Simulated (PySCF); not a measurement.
C$_{2}$H$_{7}$Cl$_{2}$NSi (SMILES CN[Si](C)(Cl)Cl), singlet, at a GFN2-xTB geometry.

Input for PySCF:
```python
from pyscf import gto, scf

mol = gto.Mole()
mol.atom = '''
    C    -2.09462953   -1.46491313   -0.76507009
    N    -1.24689979   -0.30241536   -0.92697025
    Si    0.23960704   -0.03323910   -0.11445618
    C     1.68781819   -1.18981930   -0.55624482
    Cl    0.74018854    1.87368989   -0.57698215
    Cl   -0.13868033   -0.23107622    1.86543420
    H    -1.85123766   -2.25402708   -1.48308771
    H    -1.96613093   -1.85930022    0.23971780
    H    -3.13924544   -1.18176351   -0.89751472
    H    -1.41663773    0.17424555   -1.79929739
    H     1.95420228   -1.10448776   -1.60613957
    H     1.43150563   -2.22799143   -0.36375368
    H     2.57657254   -0.96045858    0.02545783
'''
mol.basis = 'pcseg-0'
mol.verbose = 4
mol.max_memory = 1800
mol.build()

mf = scf.RHF(mol)
mf = mf.density_fit(auxbasis='def2-universal-jkfit')
mf.kernel()
```

Q: What does this run give for the dipole moment, HOMO energy, number of basis functions, Mulliken (on the basis functions themselves) charges in atom order?

A: 
dipole moment: 4.11 D
HOMO energy: -10.84 eV
number of basis functions: 80
Mulliken (on the basis functions themselves) charges in atom order: C1 -0.33, N2 -1.26, Si3 1.90, C4 -1.29, Cl5 -0.46, Cl6 -0.46, H7 0.22, H8 0.23, H9 0.24, H10 0.37, H11 0.27, H12 0.27, H13 0.28
